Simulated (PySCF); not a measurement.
ClO, charge +1, triplet, geometry from GFN2-xTB (a state made from the parent by changing its charge; the spin is typed, not shown lowest); PySCF with WB97X/def2-SV(P).

Input for PySCF:
```python
from pyscf import gto, scf, dft

mol = gto.M(
    atom='''
Cl   -0.000000   -0.000000   -0.463141
O     0.000000    0.000000    0.984174
''',
    basis='def2-sv(p)',
    charge=1,
    spin=2,
    verbose=4,
)

mf = dft.UKS(mol)
mf.xc = 'wb97x'
mf.grids.atom_grid = (50, 194)
mf.kernel()
```

Question: What does PySCF print? Leave out banner, timings and long lists.

Answer: 
```
PySCF version 2.14.0

[INPUT] verbose = 4
[INPUT] num. atoms = 2
[INPUT] num. electrons = 24
[INPUT] charge = 1
[INPUT] spin (= nelec alpha-beta = 2S) = 2
[INPUT] symmetry False subgroup None
[INPUT] Mole.unit = angstrom
[INPUT] Symbol           X                Y                Z      unit          X                Y                Z       unit  Magmom
[INPUT]  1 Cl     0.000000000000   0.000000000000  -0.463141000000 AA    0.000000000000   0.000000000000  -0.875209647057 Bohr   0.0
[INPUT]  2 O      0.000000000000   0.000000000000   0.984174000000 AA    0.000000000000   0.000000000000   1.859819318918 Bohr   0.0

nuclear repulsion = 49.7252503325952
number of shells = 14
number of NR pGTOs = 60
number of NR cGTOs = 32
basis = def2-sv(p)
ecp = {}

******** <class 'pyscf.dft.uks.UKS'> ********
method = UKS
initial guess = minao
damping factor = 0
level_shift factor = 0
DIIS = <class 'pyscf.scf.diis.CDIIS'>
diis_start_cycle = 1
diis_space = 8
diis_damp = 0
SCF conv_tol = 1e-09
SCF conv_tol_grad = None
SCF max_cycles = 50
direct_scf = True
direct_scf_tol = 1e-13
number electrons alpha = 13  beta = 11
XC library pyscf.dft.libxc version 7.1.2
    S. Lehtola, C. Steigemann, M. J. T. Oliveira, and M. A. L. Marques,  SoftwareX 7, 1–5 (2018)
XC functionals = wb97x
    J.-D. Chai and M. Head-Gordon,  J. Chem. Phys. 128, 084106 (2008)
radial grids:
    Treutler-Ahlrichs [JCP 102, 346 (1995); DOI:10.1063/1.469408] (M4) radial grids

becke partition: Becke, JCP 88, 2547 (1988); DOI:10.1063/1.454033
pruning grids: <function nwchem_prune>
grids dens level: 3
symmetrized grids: False
atomic radii adjust function: <function treutler_atomic_radii_adjust>
User specified grid scheme (50, 194)
small_rho_cutoff = 0
Set gradient conv threshold to 3.16228e-05
tot grids = 12744
init E= -535.384102459544

cycle= 1 E= -534.585647701961  delta_E= 0.798  |g|= 0.384  |ddm|=  1.4
cycle= 2 E= -534.622939819612  delta_E= -0.0373  |g|= 0.311  |ddm|= 0.626
cycle= 3 E= -534.653699645518  delta_E= -0.0308  |g|= 0.126  |ddm|= 0.293
cycle= 4 E= -534.660341274698  delta_E= -0.00664  |g|= 0.0241  |ddm|= 0.0888
cycle= 5 E= -534.660771338862  delta_E= -0.00043  |g|= 0.00615  |ddm|= 0.0299
cycle= 6 E= -534.660832086306  delta_E= -6.07e-05  |g|= 0.00256  |ddm|= 0.0138
cycle= 7 E= -534.660839762093  delta_E= -7.68e-06  |g|= 0.000354  |ddm|= 0.00579
cycle= 8 E= -534.660839938422  delta_E= -1.76e-07  |g|= 6e-05  |ddm|= 0.000891
cycle= 9 E= -534.660839943049  delta_E= -4.63e-09  |g|= 1.24e-05  |ddm|= 0.000147
cycle= 10 E= -534.660839943303  delta_E= -2.53e-10  |g|= 4.75e-06  |ddm|= 2.86e-05
Extra cycle  E= -534.660839943334  delta_E= -3.16e-11  |g|= 2.96e-06  |ddm|= 8.51e-06
converged SCF energy = -534.660839943334  <S^2> = 2.0087164  2S+1 = 3.0058053
```
